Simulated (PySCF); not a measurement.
## Field gradients at the hydrogen positions

Compound: (H2In-mu-TeMe)2, C2H10In2Te2.
Structure used (PBE0-D3(BJ)/def2-SVP), in Å, numbered top down from 1:
```
atom  x, y, z in Å
In1    1.4002   -1.1714    0.5850
H2     0.8306   -2.6547    1.2625
H3     2.9985   -0.5718    0.3268
Te4   -0.0619   -0.9913   -1.9068
C5    -1.5346   -2.4867   -1.3575
In6   -1.4142    1.1806   -0.5512
H7    -0.8720    2.6652   -1.2446
H8    -2.9971    0.5433   -0.2848
Te9    0.0589    1.0073    1.9345
C10    1.5383    2.4770    1.3478
H11   -1.1544   -3.0655   -0.5069
H12   -1.6890   -3.1388   -2.2255
H13   -2.4699   -1.9816   -1.0872
H14    2.4797    2.2385    1.8572
H15    1.1752    3.4650    1.6563
H16    1.6774    2.4511    0.2606
```

Level: PBE0/pcSseg-1 (def2-TZVP on In, def2-TZVP on Te) (PySCF, non-relativistic but for the core potentials past Kr); Q(2H) = 0.00286 b; rigid geometry, the same for H and D, with no vibrational averaging.

Question: Tabulate Vzz, the asymmetry η and χzz = 234.96 MHz × Q × Vzz for every hydrogen position.

Answer: 
```tsv
atom	bonded to	bond length (Å)	Vzz (au)	η	χzz (kHz)
H2	In1	1.727	0.0938	0.02	63
H3	In1	1.726	0.0941	0.02	63
H7	In6	1.726	0.0942	0.01	63
H8	In6	1.727	0.0938	0.02	63
H11	C5	1.097	0.2946	0.01	198
H12	C5	1.097	0.2984	0.01	201
H13	C5	1.097	0.2948	0.01	198
H14	C10	1.097	0.2979	0.01	200
H15	C10	1.097	0.2980	0.01	200
H16	C10	1.096	0.2974	0.01	200
```

Question: Average by the element that carries the hydrogen.

Answer: on In: 63 kHz over 4 positions, mean bond length 1.727 Å; on C: 199 kHz over 6 positions, mean bond length 1.097 Å.

Question: A static deuteron (I = 1) shows a doublet split by (3/2)χ, (3/4)χ(1 + η) and (3/4)χ(1 − η) with the field along z, y and x of the gradient. What are these for H7?

Answer: With |χ| = 63.3 kHz and η = 0.011: 95, 48 and 47 kHz, to first order and without motion.

Isolated species at its PBE0-D3(BJ)/def2-SVP geometry (one conformer only). Atoms past krypton carry effective core potentials; spin–orbit coupling is left out. The small basis limits the accuracy of the gradients.

These values come from a run that also computed NMR shieldings. Hardware: an Intel Xeon 6975P-C with one thread, shared host. Cost: 91 s (grids of density and orbitals included), 1.5 GiB resident at most.
